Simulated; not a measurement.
Species: neutral hydrogen. Configuration: 2s1 (not the ground configuration).

All-electron calculation, Dirac Kohn-Sham, LDA (Slater exchange, Perdew-Wang correlation), spin-unpolarised, spherical densities, finite nucleus; Gaussian nuclear charge, rms radius 0.8783 fm. Program: a radial shooting solver on a logarithmic mesh with Libxc functionals.

Energy parts (eV):
total: -3.380
kinetic: 3.175
electron-nucleus: -6.580
Hartree: 2.035
exchange-correlation: -2.009

Orbitals (lengths in bohr, moments of r in powers of bohr; <r^-3> diverges for s and p1/2):
| orbital | occ. | eigenvalue (eV) | <r^-3> | <1/r> | small-component weight |
|---|---|---|---|---|---|
| 2s1/2 | 1 | -1.9464 | - | 0.2418 | 3.11e-06 |

The highest occupied level is 2s1/2 at -1.946 eV. The density falls to 0.001 e/bohr^3 at r = 1.30 bohr. The electron density at the nucleus is 0.03711 e/bohr^3.

Cost: the calculation behind this took 0.01 s of wall time on one thread (processor not recorded).
